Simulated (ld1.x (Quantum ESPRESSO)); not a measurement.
**How hard is this H ultrasoft potential?**

- Element: hydrogen (H)
- Generator: ld1.x (Quantum ESPRESSO) 7.5
- Type: ultrasoft
- Functional: PBEsol
- Relativity: non-relativistic
- Frozen core: none
- Valence charge: 1
- Reference configuration: 1s1
- Partial waves: 1s (bound): rcut 1.20, rcutus 1.35 bohr; 1s channel at 0.3 Ry: rcut 1.20, rcutus 1.35 bohr; 2p channel at 0.15 Ry: rcut 1.10, rcutus 1.30 bohr
- Local potential: all-electron potential smoothed inside 1.05 bohr (lloc = -1)
- Core correction: none
- Augmentation charge: PSQ, radius 1.25 bohr

The pseudo-atom Hamiltonian at the reference potential is diagonalised in spherical Bessel functions j_l(qr) that vanish at 20 bohr, with q² up to the cutoff. All-electron valence levels (Ry): 1s -0.4654.

How do the lowest levels (Ry) of each channel move with the cutoff, and are there ghosts?

| cutoff (Ry) | s #1 | p #1 | p #2 | d #1 | f #1 | f #2 | Σ f·Δε (mRy) |
| --- | --- | --- | --- | --- | --- | --- | --- |
| 8 | -0.4403 | 0.0306 | 0.1024 | 0.0772 | 0.1193 | 0.2590 | 25.1 |
| 10 | -0.4508 | 0.0306 | 0.1023 | 0.0772 | 0.1193 | 0.2590 | 14.6 |
| 15 | -0.4612 | 0.0306 | 0.1023 | 0.0772 | 0.1193 | 0.2590 | 4.2 |
| 18 | -0.4640 | 0.0305 | 0.1023 | 0.0772 | 0.1193 | 0.2590 | 1.3 |
| 25 | -0.4652 | 0.0305 | 0.1023 | 0.0772 | 0.1193 | 0.2590 | 0.2 |
| 30 | -0.4653 | 0.0305 | 0.1023 | 0.0772 | 0.1193 | 0.2590 | 0.0 |
| 400 | -0.4654 | 0.0305 | 0.1023 | 0.0772 | 0.1193 | 0.2590 | 0.0 |

Result: no extra level below or beside the all-electron valence levels (s, p, d, f tested); 10 mRy is reached at 12 Ry and 1 mRy at 21 Ry.

The calculation behind this took 1.4 s (wall time) on one thread (processor not recorded).
